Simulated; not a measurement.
Question: The mean radii <r> (bohr) of the occupied orbitals of an atom or ion are listed with their occupations. Method: Dirac Kohn-Sham, PBE, spin-unpolarised, spherical densities, finite nucleus; Fermi nuclear charge, rms radius of each element as measured or else 0.836 A^(1/3) + 0.57 fm; computed with a radial shooting solver on a logarithmic mesh with Libxc functionals.

orbital  occ.      <r>
1s1/2       2  0.01342
2s1/2       2  0.05446
2p1/2       2  0.04385
2p3/2       2  0.05367

Name the element and its charge. Open shells, if any, fill j = l - 1/2 first.

Answer: Z = 93, neptunium, charge +85: Np85+ in [He] 2s2 2p4. The 1s radius gives Z: for a bare nucleus <r> = (2 gamma + 1)/(2Z) with gamma = sqrt(1 - (Z/c)^2), 0.01327 bohr for Z = 93, and screening makes it slightly larger (0.01342 here). The occupations add up to 8, and the charge is Z minus that.

Cost: the run behind this took 0.05 s of wall time on one thread (processor not recorded).
